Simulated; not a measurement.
Reactions of CH$_{5}$AlO$_{2}$Si, SMILES `O=[C]([AlH2])O[SiH3]`.

Computed with an electronic-structure code on PBE0-D4/def2-TZVP structures; ΔE is electronic, products minus reactants. CCSD(T)/CBS is the MP2 limit (def2-TZVPP, def2-QZVPP) plus CCSD(T) − MP2 in def2-TZVPP, frozen cores. This one scheme is used for every species, atoms too. Double bonds are as drawn, so ΔE can hold a change between cis and trans. Functionals use def2-TZVPP. B3LYP here is the variant with VWN-RPA as its local correlation; programs differ in this. No spin–orbit coupling; open shells (•) take unrestricted orbitals. Spin–orbit coupling would lower the free atoms: a little for Al, C, O, Si. One conformer a species, not always the lowest.

| reaction | CCSD(T)/CBS(def2) (kcal/mol) |
| --- | --- |
| `O=[C]([AlH2])O[SiH3]` + NH₃ → `[NH2][AlH2]` + `O=CO[SiH3]` | -25.2 |
| `O=[C]([AlH2])O[SiH3]` + H₂S → `O=C(S)O[SiH3]` + `[AlH3]` | 4.9 |
| `O=[C]([AlH2])O[SiH3]` + `O/C=N/[SiH3]` → `[AlH2][O]/C=N\[SiH3]` + `O=CO[SiH3]` | -30.1 |
| `O=[C]([AlH2])O[SiH3]` + `OC1CC1` → `O[C]1([AlH2])CC1` + `O=CO[SiH3]` | 0.6 |
| `O=[C]([AlH2])O[SiH3]` + `C[SiH2]BN` → `C[SiH2]B[NH][AlH2]` + `O=CO[SiH3]` | ? |
| `O=[C]([AlH2])O[SiH3]` + `C[SiH](F)CF` → `FC[SiH](F)[AlH2]` + `CC(=O)O[SiH3]` | ? |
| `O=[C]([AlH2])O[SiH3]` + H₂ → `O=CO[SiH3]` + `[AlH3]` | -5.2 |
| `O=[C]([AlH2])O[SiH3]` → Al• + C• + 5 H• + 2 O• + Si• | ? |
| `O=[C]([AlH2])O[SiH3]` + `O[SiH](O)[SiH3]` → `O[SiH]([SiH3])[O][AlH2]` + `O=CO[SiH3]` | -40.7 |
| `O=[C]([AlH2])O[SiH3]` + `BC1CC1` → `B[C]1([AlH2])CC1` + `O=CO[SiH3]` | -2.2 |

Fill in the missing values. (Best estimate.)

The program gave: `O=[C]([AlH2])O[SiH3]` + `C[SiH2]BN` → `C[SiH2]B[NH][AlH2]` + `O=CO[SiH3]`: -18.9 kcal/mol; `O=[C]([AlH2])O[SiH3]` + `C[SiH](F)CF` → `FC[SiH](F)[AlH2]` + `CC(=O)O[SiH3]`: +6.9 kcal/mol; `O=[C]([AlH2])O[SiH3]` → Al• + C• + 5 H• + 2 O• + Si•: +830.3 kcal/mol.

Largest T1 diagnostic: 0.018, for Al•.

Wall-clock times of runs on species here (2 to 14 atoms): PBE0-D4/def2-TZVPP single point (21 runs), 0.05 to 5.5 s each on 2 to 4 threads; CCSD(T)/def2-TZVPP single point (21 runs), 0.1 s to 13 min each on 2 to 4 threads, plus one NVIDIA H100 GPU for one of the runs. They ran on various AMD EPYC, Arm Neoverse and Intel Xeon processors (where recorded). Some hosts and some GPUs were shared with other jobs. The program was a development build.
